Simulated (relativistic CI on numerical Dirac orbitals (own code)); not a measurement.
## U XLI: q coefficients

Calculated at this level of theory: Dirac-Coulomb-Breit CI, orbitals from a KLI potential per configuration, derivatives by finite differences, unscaled Slater integrals, QED left out (own radial code, finite nucleus).

CI space (outside the closed core [Kr] 4d10): 4f6, 4f5.5s, 4f4.5s2. Levels of other configurations are missing.

With x = (α/α₀)² − 1 an excitation energy changes as ω = ω₀ + qx; K = 2q/ω₀ is the relative enhancement. Terms are leading LS components, so labels can repeat.

Lowest level 4f6 5D_0.

```
    Level  ω₀ (cm⁻¹)  q (cm⁻¹)     K
 4f6 5D_1    73108.7    102400   2.8
 4f6 7F_2   117262.7    139500  2.38
 4f6 3H_6   136023.9     97390  1.43
 4f6 7F_3   141795.8    144900  2.04
 4f6 7F_4   158028.0    147300  1.86
 4f6 7F_5   163914.6    140100  1.71
 4f6 7F_0   171160.6    197700  2.31
 4f6 3F_2   198883.0    159200   1.6
 4f6 7F_6   202183.1    200200  1.98
 4f6 7F_3   212903.9    178400  1.68
 4f6 7F_1   215258.9    217500  2.02
 4f6 7F_4   226928.9    187800  1.66
 4f6 5L_7   229167.0    191400  1.67
 4f6 7F_5   231134.5    197600  1.71
 4f6 5D_2   243573.3    212900  1.75
4f6 3M_10   246781.4    186500  1.51
 4f6 3H_5   249403.7    183600  1.47
 4f6 5L_8   251838.1    196400  1.56
 4f6 3F_3   256707.1    205100   1.6
 4f6 5H_4   258468.4    203700  1.58
 4f6 5H_6   263594.9    224100   1.7
 4f6 5G_2   264136.6    201000  1.52
 4f6 5L_9   266949.9    202700  1.52
```

At this charge energies of transitions that change n are usually good to better than 1 %, and those within a shell (Δn = 0) to a few per cent. Terms inside the open d or f shell come out too wide with unscaled integrals, by 10 to 20 % near the neutral atom and by less at high charge.
